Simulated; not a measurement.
`C[CH2][GaH][Cl]` + `OC(F)(F)F` → `CCOC(F)(F)F` + `[Cl][GaH2]`  (substitution at a C–Ga bond)

Program: an electronic-structure code. Geometries: PBE0-D4/def2-TZVP. ΔE: electronic, gas phase. CCSD(T)/CBS is the MP2 limit (def2-TZVPP, def2-QZVPP) plus CCSD(T) − MP2 in def2-TZVPP, frozen cores. DFT in def2-TZVPP. HSE06 is defined as in plane-wave codes. For Ga outer-core shells are correlated without core-valence functions, which leaves a few kJ/mol of doubt a bond. Scalar relativity is left out up to krypton. Each species was taken in one conformer, which may not be the lowest.

| level | ΔE (kJ/mol) | difference from CCSD(T)/CBS |
| --- | --- | --- |
| revPBE-D4 | 57.1 | -3.4 |
| BLYP-D4 | 52.1 | -8.4 |
| PBE0-D4 | 57.0 | -3.5 |
| HSE06-D4 | 57.3 | -3.2 |
| ωB97X-V | 46.8 | -13.7 |
| BLYP | 50.4 | -10.1 |
| r2SCAN0 | 53.9 | -6.6 |
| CAM-B3LYP | 45.2 | -15.3 |
| CCSD/def2-SVP | 41.7 | -18.8 |
| CCSD/CBS(def2) | 59.4 | -1.1 |
| CCSD(T)/CBS | 60.5 | 0 |

Largest T1 diagnostic among the species: 0.012.

Leaving LDA and LC-ωPBE aside and taking each functional with its dispersion term where it has one, the values, not all of them listed here, spread over 15.9 kJ/mol, from B97M-V to PBE-QIDH. LDA lies −6.2 kJ/mol from PBE without D4. From BLYP to BHLYP (50 % exact exchange), in def2-TZVPP and without D4, ΔE moves by −4.6 kJ/mol. In def2-TZVPP, CCSD(T) changes the Hartree–Fock value by +18.1 kJ/mol (the triples alone add +1.1 kJ/mol) and MP2 changes it by +26.7 kJ/mol.

CCSD(T)/CBS has its own doubt, a few kJ/mol and more with outer-core shells, so smaller differences from it don't rank the levels.

Wall times of runs on species here (4 to 12 atoms): revPBE-D4/def2-TZVPP single point (4 runs), 0.45 to 2.6 s each on 2 to 4 threads, plus one NVIDIA H100 GPU for one of the runs; PBE0-D4/def2-TZVP vibrational analysis (4 runs), 6 s to 1.8 min each on 2 to 4 threads, plus one NVIDIA H100 GPU for one of the runs. The processor was Arm Neoverse V2 (where recorded). Some hosts and some GPUs were shared, so the times are rough. The program was a development build.
